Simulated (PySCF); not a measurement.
# Where the electron goes

Species: Si(vinyl)2(OEt)2, C₈H₁₆O₂Si.
Geometry (PBE0-D3(BJ)/def2-SVP, Å), atoms numbered from 1 in this order:
```xyz
27
C8H16O2Si angstrom
Si     0.3064   -0.2148    0.4214
C      0.2615   -0.5899    2.2399
C     -0.3780   -1.6565    2.7337
H      0.7645    0.0891    2.9417
H     -0.8949   -2.3586    2.0706
H     -0.4166   -1.8712    3.8079
C      2.0584   -0.1184   -0.2125
C      3.1252   -0.4616    0.5197
H      2.2317    0.2444   -1.2354
H      3.0213   -0.8317    1.5465
H      4.1492   -0.3988    0.1332
O     -0.4542    1.2154    0.0270
C      0.0057    2.5054    0.3376
C     -0.6765    3.5172   -0.5541
H     -0.2078    2.7365    1.3990
H      1.1050    2.5718    0.2148
H     -0.3567    4.5399   -0.3031
H     -0.4366    3.3252   -1.6108
H     -1.7685    3.4534   -0.4365
O     -0.5777   -1.4063   -0.3113
C     -0.9366   -1.4299   -1.6731
C     -1.9766   -2.5017   -1.8997
H     -1.3298   -0.4431   -1.9781
H     -0.0437   -1.6314   -2.2957
H     -2.2615   -2.5518   -2.9615
H     -1.5874   -3.4853   -1.5959
H     -2.8785   -2.2930   -1.3051
```

Method used: TDDFT CAM-B3LYP/def2-SVPD, vertical, gas phase, core orbitals frozen in the response in PySCF 2.14.0, density-fitted response routines.

Kohn–Sham orbitals with the atoms that hold most of them (Löwdin shares over 4%, at most four atoms; ? is withheld):

```json
{"orbital": "LUMO+2", "ε (eV)": "1.36", "atoms": "C14 11%, C8 9%, C13 8%, Si1 6%"}
{"orbital": "LUMO+1", "ε (eV)": "0.85", "atoms": "C3 26%, C2 21%, C8 12%, C7 11%"}
{"orbital": "LUMO", "ε (eV)": "0.58", "atoms": "C8 26%, C7 21%, C3 10%, C2 9%"}
{"orbital": "HOMO", "ε (eV)": "?", "atoms": "?"}
{"orbital": "HOMO-1", "ε (eV)": "-9.22", "atoms": "?"}
{"orbital": "HOMO-2", "ε (eV)": "-9.27", "atoms": "C2 27%, C3 24%, O12 12%, C7 9%"}
{"orbital": "HOMO-3", "ε (eV)": "-9.56", "atoms": "C7 21%, C8 18%, O20 14%, O12 11%"}
```

Q: Which atoms hold the HOMO-1, and with what shares?

A: C7 (bonded to C, Si and H) 20%; C8 (bonded to C and 2 H) 19%; O20 (bonded to C and Si) 19%; O12 (bonded to C and Si) 12%. By element: carbon 38% or more, oxygen 30%.

Q: Which atoms hold the HOMO, and with what shares?

A: O12 (bonded to C and Si) 20%; C2 (bonded to C, Si and H) 16%; O20 (bonded to C and Si) 14%; C3 (bonded to C and 2 H) 12%. By element: oxygen 35%, carbon 27% or more.

Q: What is the HOMO energy, and the HOMO–LUMO gap?

A: ε(HOMO) = -9.05 eV; the gap is 9.63 eV (0.3539 hartree).

Q: The HOMO–LUMO gap is 9.63 eV. Where does the response calculation put the lowest singlet, and from which orbitals?

A: S1 is at 6.20 eV (f = 0.0056), 3.43 eV below the gap, made of HOMO→LUMO (48%), HOMO-2→LUMO (29%). Without the coupling terms of the response equations the lowest excitation would equal the gap.

Next come S2 at 6.49 eV (f 0.0085), HOMO→LUMO+1 (42%), HOMO-2→LUMO+1 (21%); S3 at 7.02 eV (f 0.177), HOMO-1→LUMO (82%); S4 at 7.08 eV (f 0.196), HOMO-2→LUMO (46%), HOMO→LUMO (35%); S5 at 7.27 eV (f 0.122), HOMO→LUMO+1 (40%), HOMO-2→LUMO+1 (33%), HOMO-3→LUMO (9%).

Hardware: 2 threads, AMD EPYC 9R45 (x86_64), no GPU, shared host with 96 logical CPUs at a one-minute load of 46. Cost: 91 s wall, 3.5 min CPU (grids of density and orbitals included), 2.6 GiB resident at most.

One conformer stands for the species.
